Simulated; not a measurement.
The numbers below are computed, except where a source is named.
Species: F IV. Configuration: [He] 2s2 2p1.5 3s0.5 (fractional occupations, a model configuration). Code: a radial shooting solver on a logarithmic mesh with Libxc functionals. Model: non-relativistic Kohn-Sham, revPBE, spin-polarised, spherical densities, point nucleus; open shells are filled with parallel spins first.

Local quantities along the radius. ELF = 1/(1 + alpha^2) is the electron localisation function; alpha = (tau - tau_W)/tau_unif compares the Pauli kinetic energy density with that of the uniform gas (summed over spins).

| r (bohr) | ELF | alpha |
|---|---|---|
| 0.005566 | 1.000 | 0.002064 |
| 0.007019 | 1.000 | 0.002139 |
| 0.008852 | 1.000 | 0.002237 |
| 0.01116 | 1.000 | 0.002369 |
| 0.01408 | 1.000 | 0.002547 |
| 0.01775 | 1.000 | 0.002793 |
| 0.02239 | 1.000 | 0.003141 |
| 0.02824 | 1.000 | 0.003649 |
| 0.03561 | 1.000 | 0.004417 |
| 0.04491 | 1.000 | 0.005640 |
| 0.05664 | 1.000 | 0.007709 |
| 0.07142 | 1.000 | 0.01150 |
| 0.09007 | 1.000 | 0.01913 |
| 0.1136 | 0.999 | 0.03652 |
| 0.1433 | 0.993 | 0.08222 |
| 0.1807 | 0.953 | 0.2225 |
| 0.2278 | 0.671 | 0.6995 |
| 0.2873 | 0.194 | 2.040 |
| 0.3624 | 0.098 | 3.042 |
| 0.457 | 0.281 | 1.601 |
| 0.5763 | 0.729 | 0.6090 |
| 0.7268 | 0.887 | 0.3563 |
| 0.9166 | 0.884 | 0.3620 |
| 1.156 | 0.678 | 0.6887 |
| 1.458 | 0.159 | 2.300 |
| 1.838 | 0.069 | 3.668 |
| 2.318 | 0.432 | 1.146 |
| 2.924 | 0.950 | 0.2290 |
| 3.687 | 0.997 | 0.05098 |
| 4.65 | 1.000 | 0.01301 |
| 5.864 | 1.000 | 0.004000 |

On this mesh the ELF has minima near r = 0.36, 1.8 bohr, which separate the shells, and maxima near 0.82 (0.90).

Self-consistent cycle (total energy in hartree, residual of the potential): 1: -94.370395, 2e+00; 2: -94.480809, 1e+00; 3: -94.561862, 4e-02; 4: -94.561956, 1e-02; 5: -94.561965, 9e-04; 6: -94.561965, 4e-05; 7: -94.561965, 2e-05; 8: -94.561965, 1e-06; 9: -94.561965, 6e-07; 10: -94.561965, 3e-08; 11: -94.561965, 1e-08; 12: -94.561965, 1e-09.

Run time: the calculation behind this took 0.09 s of wall time on one thread (processor not recorded).
